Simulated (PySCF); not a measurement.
[Ac(CO)]3+ at several levels of theory

Computed with PySCF 2.14.0 (density fitting, no spin-orbit coupling) at the geometry relaxed with PBE0:

```xyz
3
[Ac(CO)]3+ (singlet)
Ac    0.0000    0.0000   -0.5376
C     0.0000    0.0000    2.2777
O     0.0000    0.0000    3.3896
```

```
level                                                     basis    state  HOMO (eV)  gap (eV)  charge on Ac1 (e)  population of f-type functions on Ac1 (core shells left out)  dipole about the centre of mass (D)  largest force component (eV/Å)
 PBE0  Ac Stuttgart RSC 1997 with ECP60, C def2-SVP, O def2-SVP  singlet     -27.22      8.38               2.71                                                          0.05                                 0.95                            0.01
 BLYP                                                  the same  singlet     -25.41      5.70               2.64                                                          0.05                                 0.54                            2.17
B3LYP                                                  the same  singlet     -26.93      7.79               2.69                                                          0.05                                 0.91                            0.41
```

Charges are Mulliken's, which hang on the basis. The relaxation used the grid (50, 194), these runs (75, 302) or, all-electron (x2c bases, spin-free X2C Hamiltonian), (99, 590).

Question: What does PBE0 with Ac Stuttgart RSC 1997 with ECP60, C def2-TZVP, O def2-TZVP give here?

Answer: state singlet, HOMO (eV) -27.10, gap (eV) 8.30, charge on Ac1 (e) 2.69, population of f-type functions on Ac1 (core shells left out) 0.04, dipole about the centre of mass (D) 0.87, largest force component (eV/Å) 0.65. Time: 16 s on 2 threads of Arm Neoverse V2, with other jobs on the host, from free ions and atoms.

In the first row's basis the gap widens with exact exchange: 5.7 eV for BLYP (none); 7.8 to 8.4 eV for B3LYP, PBE0 (a fixed share).
